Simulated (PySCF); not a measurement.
The vertical singlet excitations below were computed for one of the candidates. Method used: TDDFT wB97X-D/def2-SVPD, vertical, gas phase, core orbitals frozen in the response in PySCF 2.14.0, density-fitted response routines. Geometries: PBE0-D3(BJ)/def2-SVP, one conformer each.

| state | E (eV) | f |
| --- | --- | --- |
| S1 | 6.54 | 0.016 |
| S2 | 6.67 | 0.155 |
| S3 | 7.22 | 0.018 |
| S4 | 7.24 | 0.0059 |
| S5 | 7.38 | 0.0012 |
| S6 | 7.74 | 0.0002 |

Task: Which structure fits?
A. `CN1C=CN=C1F`
B. `FC(F)(F)C(F)(F)F`
C. `C=C(F)C(F)(F)F`
D. `CCCNC(C)=O`
E. `C/N=C\[C@H](F)C#N`

Result: A. Its S1 lies at 6.54 eV; the nearest of the others has S1 at 5.82 eV. S1 is HOMO→LUMO (83%), HOMO→LUMO+3 (9%). Löwdin shares by element: HOMO carbon 69% or more, nitrogen 10% or more (atoms not listed hold the other 22%); LUMO carbon 46% or more, hydrogen 20% or more (atoms not listed hold the other 34%). At the same level the other candidates give, for their lowest levels:
- `FC(F)(F)C(F)(F)F`: 11.72 eV (f 0.000); 11.89 eV (f 0.068 summed over 2 states); 12.68 eV (f 0.000); 12.75 eV (f 0.215); 12.81 eV (f 0.000); T1 11.02 eV; HOMO -13.55, LUMO 2.33 eV
- `CCCNC(C)=O`: 5.82 eV (f 0.001); 6.99 eV (f 0.010); 7.29 eV (f 0.161); 7.42 eV (f 0.061); 8.16 eV (f 0.021); T1 5.37 eV; HOMO -9.21, LUMO 2.07 eV
- `C/N=C\[C@H](F)C#N`: 4.82 eV (f 0.001); 6.61 eV (f 0.004); 7.43 eV (f 0.001); 7.51 eV (f 0.030); 7.70 eV (f 0.196); HOMO -9.82, LUMO 0.59 eV
- `C=C(F)C(F)(F)F`: 7.56 eV (f 0.366); 8.30 eV (f 0.055); 8.65 eV (f 0.000); 8.77 eV (f 0.006); 9.51 eV (f 0.000); T1 4.45 eV; HOMO -10.51, LUMO 0.99 eV
Triplets come from the Tamm–Dancoff approximation.

Time and hardware: 5 timed runs behind this (TDDFT wB97X-D/def2-SVPD; inputs of 8 to 18 atoms) took 32 s to 3.2 min of wall time each (median 48 s), on one thread of Arm Neoverse V1 (where recorded). Some hosts were shared with other jobs, which can slow a run.
